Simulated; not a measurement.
La(3-CNacac)3 (C₁₈H₁₈LaN₃O₆). Total charge 0; singlet. Geometry PBE-D4/def2-SVP, basis def2-TZVP.

```xyz
46

La    0.002    0.000    0.005
O    -0.304   -1.369    1.983
C    -0.760   -2.506    2.328
C    -0.698   -2.879    3.788
C    -1.325   -3.442    1.394
C    -1.805   -4.688    1.896
N    -2.200   -5.717    2.308
C    -1.433   -3.193   -0.019
C    -2.047   -4.251   -0.901
O    -1.036   -2.116   -0.568
H    -1.714   -3.093    4.180
H    -0.113   -3.812    3.929
H    -0.239   -2.056    4.365
H    -3.080   -4.485   -0.571
H    -2.056   -3.903   -1.949
H    -1.479   -5.201   -0.824
O     2.045    0.964    0.888
C     3.278    1.082    0.598
C     4.162    1.835    1.562
C     3.860    0.535   -0.597
C     5.256    0.731   -0.817
N     6.408    0.892   -1.000
C     3.115   -0.199   -1.584
C     3.836   -0.728   -2.799
O     1.867   -0.428   -1.485
H     4.986    1.186    1.923
H     4.648    2.695    1.058
H     3.562    2.189    2.419
H     4.658   -1.410   -2.500
H     3.123   -1.262   -3.452
H     4.315    0.101   -3.361
O    -1.341    1.791    0.939
C    -2.152    2.700    0.574
C    -2.736    3.595    1.639
C    -2.536    2.907   -0.796
C    -3.455    3.959   -1.086
N    -4.215    4.825   -1.328
C    -2.044    2.115   -1.891
C    -2.516    2.429   -3.289
O    -1.223    1.155   -1.741
H    -2.489    4.657    1.435
H    -3.844    3.533    1.638
H    -2.344    3.302    2.629
H    -2.266    3.475   -3.560
H    -2.046    1.732   -4.006
H    -3.621    2.351   -3.355
```

| run | HOMO (eV) | LUMO (eV) |
| --- | --- | --- |
| A | -7.04 | -2.40 |
| B | -7.24 | -2.19 |
| C | -6.41 | -2.96 |
| D | -7.39 | -2.10 |
| E | -6.39 | -2.84 |
| F | -6.21 | -3.10 |

In the def2 sets La takes a core potential; there is no spin–orbit coupling. B3LYP takes the VWN-RPA correlation. Single mean-field runs in def2-TZVP are fitted with def2-universal-jkfit.

The runs used B3LYP, B97M-V, PBE, PBE0, r2SCAN, r2SCAN0. Estimate which is which.

A B3LYP (20 % exact exchange); B PBE0 (25 % exact exchange); C r2SCAN (0 % exact exchange); D r2SCAN0 (25 % exact exchange); E B97M-V (0 % exact exchange); F PBE (0 % exact exchange). Exact exchange lowers occupied and raises empty levels; among semilocal functionals meta-GGAs tend to open the gap a little, and such runs are hard to tell apart. The gap grows from 3.11 eV (PBE) to 5.29 eV (r2SCAN0).

Timing: 6 timed runs behind this (inputs of 46 atoms) needed 7.5 to 18 s of wall time each (median 11 s), on one NVIDIA H100 GPU, with 2 threads of AMD EPYC 7R13. For example: PBE-D4/def2-TZVP single point, 9.5 s; B97M-V/def2-TZVP single point, 13 s. Launch command: `dft run in.yaml --threads 2 --pin off --events-out ev --progress --plain --max-ram 32768MiB --backend cuda --devices 0, --max-vram 18GiB`. Each time covers all that its run computed. The hosts and some GPUs were shared with other jobs. The program was a development build.
